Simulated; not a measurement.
Input and output for CH$_{6}$BrGaSi, SMILES `C[SiH2][GaH][Br]`.

```yaml
crystal:
  periodic: [false, false, false]
  atoms:
    - {symbol: C, position_ang: [-0.194332, 1.289071, -0.847348]}
    - {symbol: Si, position_ang: [0.086681, -0.557652, -0.719152]}
    - {symbol: Ga, position_ang: [0.187031, -1.271075, 1.576717]}
    - {symbol: Br, position_ang: [-0.066158, 0.458713, 3.098871]}
    - {symbol: H, position_ang: [0.612467, 1.835001, -0.354530]}
    - {symbol: H, position_ang: [-0.238696, 1.602941, -1.892512]}
    - {symbol: H, position_ang: [-1.130312, 1.569600, -0.360387]}
    - {symbol: H, position_ang: [-1.007038, -1.314985, -1.393963]}
    - {symbol: H, position_ang: [1.362370, -0.953445, -1.383530]}
    - {symbol: H, position_ang: [0.387976, -2.658179, 2.275844]}
basis:
  gaussian: {orbitals: cc-pVDZ, nuclear_model: gaussian}
total_charge: -1
magnetization: {spin_polarized: true, initial_magnetization: 1}
hamiltonian: {xc: {name: HF}}
correlation: {active_space: {window: {electrons: 40, orbitals: 30}}}
accuracy: high
output: {forces: true}
```

```sh
$ dft run in.yaml --threads 4 --pin off --events-out ev --progress --plain --max-ram 10444MiB
```

It prints (some lines left out):

```
Error: invalid value for `correlation.active_space`: it starts from restricted Hartree–Fock orbitals; set hamiltonian.xc: hf without magnetization.spin_polarized
```
